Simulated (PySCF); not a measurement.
# SMILES CC(C)=C(C)C(C)C, C₈H₁₆

Geometry:
| atom | x (Å) | y (Å) | z (Å) |
| --- | --- | --- | --- |
| C1 | 2.484 | -1.002 | -0.094 |
| C2 | 1.320 | -0.059 | 0.038 |
| C3 | 1.764 | 1.330 | 0.405 |
| C4 | 0.034 | -0.425 | -0.154 |
| C5 | -0.365 | -1.816 | -0.573 |
| C6 | -1.131 | 0.535 | 0.022 |
| C7 | -1.650 | 1.031 | -1.329 |
| C8 | -2.261 | -0.068 | 0.859 |
| H9 | 3.159 | -0.683 | -0.907 |
| H10 | 3.090 | -0.989 | 0.829 |
| H11 | 2.198 | -2.044 | -0.282 |
| H12 | 0.962 | 2.077 | 0.405 |
| H13 | 2.537 | 1.677 | -0.302 |
| H14 | 2.236 | 1.341 | 1.403 |
| H15 | -1.205 | -1.784 | -1.285 |
| H16 | -0.710 | -2.417 | 0.286 |
| H17 | 0.446 | -2.370 | -1.058 |
| H18 | -0.772 | 1.414 | 0.576 |
| H19 | -2.494 | 1.728 | -1.198 |
| H20 | -0.859 | 1.553 | -1.889 |
| H21 | -2.006 | 0.198 | -1.956 |
| H22 | -3.031 | 0.691 | 1.067 |
| H23 | -1.888 | -0.444 | 1.824 |
| H24 | -2.759 | -0.903 | 0.341 |

The calculation used PySCF, quadratic response CAM-B3LYP/aug-cc-pVDZ first hyperpolarisability, Taylor convention, gas phase. Geometry: PBE0-D3(BJ)/def2-SVP.

(1) Give the tensor of the second harmonic β(−2ω;ω,ω) at 1064 nm in the axes of these coordinates.

## Answers

(1) In au, Taylor convention; rows are the first index (the induced dipole):
```tsv
	xx	yy	zz	xy	xz	yz
x	-57.0	+15.6	-19.2	-33.9	+4.5	-9.4
y	-34.3	+12.1	-7.3	+15.8	-8.8	+6.1
z	+4.3	+6.4	-11.4	-8.4	-19.6	-6.8
```
Norm of βᵢ = ⅓ Σⱼ (βᵢⱼⱼ + βⱼᵢⱼ + βⱼⱼᵢ): 67.2 au, hyper-Rayleigh value 35.6 au.

The PySCF run behind this (24 atoms in its input) took 2.1 min on one thread of Intel Xeon Platinum 8375C, with a peak memory of 1.5 GiB. The host was shared with other jobs, which can slow a run.
